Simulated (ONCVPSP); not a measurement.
What one change does to a pseudopotential (plutonium, ONCV)

ONCVPSP 4.0.1 input, shortened (lines: element, Z, core and valence counts, functional; n l f; lmax; l rc ep ncon nbas qcut; lloc lpopt rc5 dvloc0; l nproj debl; icmod fcfact rcfact), PBE, fully relativistic:

```
  Pu 94.00   13    4        4      upf
    1    0    2.00
    2    0    2.00
    2    1    6.00
    3    0    2.00
    3    1    6.00
    3    2   10.00
    4    0    2.00
    4    1    6.00
    4    2   10.00
    4    3   14.00
    5    0    2.00
    5    1    6.00
    5    2   10.00
    5    3    6.00
    6    0    2.00
    6    1    6.00
    7    0    1.00
    3
    0    2.20    0.00    4    8    5.20
    1    2.00    0.00    4    7    4.50
    2    2.10    0.28    4    8    5.00
    3    1.40    0.00    5   10   13.30
    4    5    1.30    6.00
    0    2    3.70
    1    1    3.20
    2    3    0.70
    3    3    0.70
    2    0.40    0.90
```

Open shells are filled in proportion to 2j + 1.

In the d channel the program set the typed energies aside and used 0.050, 0.750, 1.450 Ha (j = l + 1/2; the other j can differ).

All-electron outer shells of the reference configuration (PBE, scalar-relativistic, ld1.x):

| shell | level (eV) | outermost node (bohr) | outermost maximum (bohr) |
| --- | --- | --- | --- |
| 6s | -55.22 | 0.75 | 1.29 |
| 6p | -28.59 | 0.85 | 1.56 |
| 7s | -8.93 | 1.69 | 3.30 |
| 5f | -8.11 | 0.42 | 0.99 |

Change: s: rc 2.98.

Cutoffs: the cutoffs (Ha) at which the residual kinetic energy of the hardest occupied pseudo-wave falls to 1 and 0.1 mHa per electron; they do not see the model core or the augmentation charge, which bear on the density cutoff. Errors are all-electron minus pseudo energies relative to the spin-unpolarised reference configuration.

Predict the effect on cutoff, ghosts and configuration errors.

The potential gets neither clearly harder nor softer (61 Ha and 70 Ha → 61 Ha and 70 Ha); the bound ghosts move from d to d, s; the lowest positive-energy flag moves from s at 13.2 eV to none; of the 4 tests that both files solve, the error grows in 1 and shrinks in 2 by more than 15 % and 0.3 meV (median size 6.4 → 8.5 meV).

| quantity | base | changed |
| --- | --- | --- |
| cutoff, loose | 61 Ha | 61 Ha |
| cutoff, tight | 70 Ha | 70 Ha |
| loose cutoff by channel | s 10 Ha, p 16 Ha, f 61 Ha | s 6.6 Ha, p 16 Ha, f 61 Ha |
| bound ghosts | d5/2, d3/2 | d5/2, d3/2, s |
| GHOST(+) flags under 300 eV | s at 13.2 eV | none |
| error for 5f6 6s2 6p6 7s2, meV [ΔE -6.35 eV] | -2.4 | -1.9 |
| error for 5f6 6s2 6p6 7s0, meV [ΔE 11.73 eV] | +0.9 | +0.6 |
| error for 5f5 6s2 6p6 7s0, meV [ΔE 33.16 eV] | +27 | +29 |
| error for 5f7 6s2 6p6 7s0, meV [ΔE 2.20 eV] | +10 | +15 |
| p3/2: phases at 2.02 bohr within 0.05 rad from the reference energy up to (Ha; the scan ends near 5) | 0.2 | 0.2 |
| p1/2: phases at 2.02 bohr within 0.05 rad from the reference energy up to (Ha; the scan ends near 5) | 0.0 | 0.0 |
| d5/2: phases at 2.14 bohr within 0.05 rad from the reference energy up to (Ha; the scan ends near 5) | 4.5 | 4.5 |
| d3/2: phases at 2.14 bohr within 0.05 rad from the reference energy up to (Ha; the scan ends near 5) | n/a | n/a |
| f7/2: phases at 1.42 bohr within 0.05 rad from the reference energy up to (Ha; the scan ends near 5) | to the end of the scan | to the end of the scan |
| f5/2: phases at 1.42 bohr within 0.05 rad from the reference energy up to (Ha; the scan ends near 5) | to the end of the scan | to the end of the scan |
| rms error of d²Exc/dni dnj with the model core, mHa | 3.16 | 2.99 |

 A true bound ghost makes a file unfit for plane-wave use even where its test errors are small: the radial tests pick states by their node count and pass the ghost by.

The phases are scanned on a grid, which can step over a narrow ghost, so a range of agreement may be shorter than given.

Timing: two timed runs behind this took 12 s of wall time each, on one thread (processor not recorded).
